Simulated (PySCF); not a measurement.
## Molecular orbitals of CmO

r²SCAN at R = 1.839 Å; basis Cm ANO-RCC-VDZP, O ANO-RCC-VDZP; spin-free X2C with a Gaussian nucleus; PySCF 2.14. State: nonet, about 7.2 electrons in the 5f shell (Mulliken). Only the outer orbitals are listed, counted within each symmetry.

| spin | orbital | occ. | ε (eV) | on Cm (%) | main shells (%) |
| --- | --- | --- | --- | --- | --- |
| α | 11π | 1 | -5.65 | 62 | 43 Cm f, 38 O p, 18 Cm d |
| α | 11π | 1 | -5.65 | 62 | 43 Cm f, 38 O p, 18 Cm d |
| α | 19σ | 1 | -5.28 | 64 | 36 Cm f, 35 O p, 13 Cm d |
| α | 20σ | 1 | -4.31 | 98 | 76 Cm s, 18 Cm d |
| α | 6δ | 0 | -1.89 | 100 | 100 Cm d |
| α | 6δ | 0 | -1.89 | 100 | 100 Cm d |
| α | 12π | 0 | -1.08 | 97 | 72 Cm p, 25 Cm d |
| β | 19σ | 0 | -2.15 | 98 | 86 Cm s |
| β | 2φ | 0 | -1.65 | 100 | 100 Cm f |
| β | 2φ | 0 | -1.65 | 100 | 100 Cm f |

Problem. Which are the highest filled and the lowest empty level, where do they sit, and how wide is the gap?

Solution. Highest filled α 20σ at -4.31 eV (in %: 76 Cm s, 18 Cm d); lowest empty β 19σ at -2.15 eV (in %: 86 Cm s); the gap at r²SCAN is 2.16 eV.

| Quantity | Value |
| --- | --- |
| bond order (Mayer) | 2.16 |
| ⟨S²⟩ | 20.027 |
| charge on Cm (Mulliken, basis-dependent) | 0.64 |
| charge on Cm (Löwdin, basis-dependent) | 0.36 |
| dipole moment (positive dipole means Cm(−)O(+)) | -4.66 D |

These are scalar-relativistic numbers at best; spin–orbit coupling would shift them, the dissociation energy most. The state is the lowest single determinant that the PBE0 search found; with open d or f shells the true ground state can be another one.
